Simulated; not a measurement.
`N#[C][GaH][OH]` + CH₃OH → `C[O][GaH][OH]` + `C#N` at 500 K and 1 bar (ligand exchange at a Ga–C bond).

Calculated with an electronic-structure code (gas phase, PBE0-D4/def2-TZVP geometries, no zero-point term in ΔE). CCSD(T)/CBS adds triple-zeta CCSD(T) − MP2 to the extrapolated MP2 energy (def2 sets, frozen cores). This one scheme is used for every species. For Ga outer-core shells are correlated without core-valence functions, which leaves a few kJ/mol of doubt a bond. Scalar relativity is left out up to krypton. Each species was taken in one conformer, which may not be the lowest.

```csv
species,CCSD(T)/CBS energy (Eh),H − E (kJ/mol),S (J/(mol·K))
`N#[C][GaH][OH]`,-2093.08647,110.2,361.6
CH₃OH,-115.61712,157.0,265.4
`C[O][GaH][OH]`,-2115.38867,205.3,393.0
`C#N`,-93.32098,60.1,220.8
```

H − E and S are ideal-gas, rigid-rotor, harmonic terms from PBE0-D4/def2-TZVP, for one conformer and one mirror image of each species. 1 Eh = 2625.50 kJ/mol, R = 8.31446 J/(mol·K).

Question: By hand: ΔE, ΔH, ΔS and ΔG.

Answer: ΔE = (-2115.38867) + (-93.32098) − (-2093.08647) − (-115.61712) = -0.00606 Eh = -15.9 kJ/mol. Δ(H − E) = 205.3 + 60.1 − 110.2 − 157.0 = -1.8, so ΔH = -17.7 kJ/mol. ΔS = 393.0 + 220.8 − 361.6 − 265.4 = -13.2 J/(mol·K). ΔG = -17.7 − 500 × (-13.2)/1000 = -11.1 kJ/mol.

Question: By hand: the equilibrium constant, and the temperature at which ΔG would vanish if ΔH and ΔS stayed fixed.

Answer: log₁₀ K = −ΔG/(RT ln 10) = 1.2. ΔG = 0 at ΔH/ΔS = 1341 K, though so small a ΔS makes that figure unsure.

TΔS isn't small against ΔH here. A doubt of 5 kJ/mol in ΔE shifts log₁₀ K by 0.5 here. Other conformers and mirror images would add mixing entropy, several J/(mol·K) or more a flexible species. These are equilibria of isolated gas molecules and say nothing of rates. Largest T1 diagnostic: 0.015 (customary marks: 0.02 for closed shells, 0.045 for open ones).

Wall times of runs on species here (3 to 9 atoms): PBE0-D4/def2-TZVP relaxation (4 runs), 1.3 to 61 s each on 2 threads, plus one NVIDIA H100 GPU for one of the runs; PBE0-D4/def2-TZVP vibrational analysis (4 runs), 3.6 s to 2.4 min each on 2 threads, plus one NVIDIA H100 GPU for one of the runs. They ran on AMD EPYC 7R13 or AMD EPYC 7R43 (where recorded). Some hosts and some GPUs were shared with other jobs. The program was a development build.
